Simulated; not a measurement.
The numbers below are computed, except where a source is named.
Kinetic energies: the exact non-interacting value of the Kohn-Sham orbitals and orbital-free approximations, in hartree. Species: Fr [Rn] 7s1; N4+ [He] 2s1; Sb [Kr] 4d10 5s2 5p3; Si4+ [Ne]. Code: a radial shooting solver on a logarithmic mesh with Libxc functionals. Model: non-relativistic Kohn-Sham, exchange-only LDA, spin-polarised, spherical densities, point nucleus. Every spin shell is full or empty, so the densities are truly spherical. Functionals are evaluated on that one density, not self-consistently.

| functional | Fr | N4+ | Sb | Si4+ |
|---|---|---|---|---|
| exact | 22461.2 | 47.7069 | 6305.57 | 283.532 |
| Thomas-Fermi | 21455 | 42.962 | 5973.8 | 262.21 |
| von Weizsacker | 7724.7 | 44.898 | 2600.9 | 181.80 |
| TF + vW | 29180 | 87.860 | 8574.7 | 444.01 |
| TF + vW/9 | 22314 | 47.951 | 6262.8 | 282.41 |
| TF + vW/5 | 23000 | 51.942 | 6494.0 | 298.57 |
| APBEK | 22474 | 47.838 | 6313.0 | 284.53 |
| Perdew 92 | 22315 | 47.961 | 6263.3 | 282.45 |
| Thakkar | 22284 | 47.958 | 6268.9 | 283.74 |
| Pearson | 22281 | 45.813 | 6248.0 | 278.78 |
| LKT | 25923 | 74.221 | 7504.3 | 377.14 |
| PG1 | 25158 | 70.739 | 7246.8 | 360.06 |
| DePristo-Kress | 22419 | 47.656 | 6299.3 | 284.09 |
| Ernzerhof | 22358 | 49.284 | 6280.0 | 284.74 |

Cost: 4 timed runs behind this took 0.11 to 0.43 s of wall time each, on one thread (processor not recorded).
